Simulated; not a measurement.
Fe XI, 16 electrons, occupied as [Ne] 3s1 3p5 (not the ground configuration).

Calculated with a radial shooting solver on a logarithmic mesh with Libxc functionals: scalar-relativistic Kohn-Sham, PBEsol, spin-polarised, spherical densities, finite nucleus; open shells are filled with parallel spins first; Fermi nuclear charge, rms radius 3.7377 fm.

Energy parts (hartree):
| part | energy |
|---|---|
| total | -1231.18282 |
| kinetic | 1246.57692 |
| electron-nucleus | -2789.99024 |
| Hartree | 358.78712 |
| exchange-correlation | -46.55661 |

Orbitals (lengths in bohr, moments of r in powers of bohr):
orbital  occ.  eigenvalue (hartree)      <r>
1s up       1             -266.5710  0.05850
1s down     1             -266.5173  0.05850
2s up       1             -39.66370   0.2660
2s down     1             -39.61635   0.2659
2p up       3             -35.25279   0.2345
2p down     3             -35.19738   0.2344
3s up       1             -11.66419   0.7232
3s down     0             -11.46839   0.7257
3p up       3             -10.34484   0.7270
3p down     2             -10.15426   0.7300

The highest occupied level is 3p down at -276.31 eV. The configuration is held as typed, so some empty levels lie below it. Summed over all electrons, <r^2> = 4.233 bohr^2, which gives a Langevin (diamagnetic) susceptibility term of -3.35 x 10^-6 cm^3/mol. The density falls to 0.001 e/bohr^3 at r = 1.83 bohr.

The run behind this took 0.07 s (wall time) on one thread (processor not recorded).
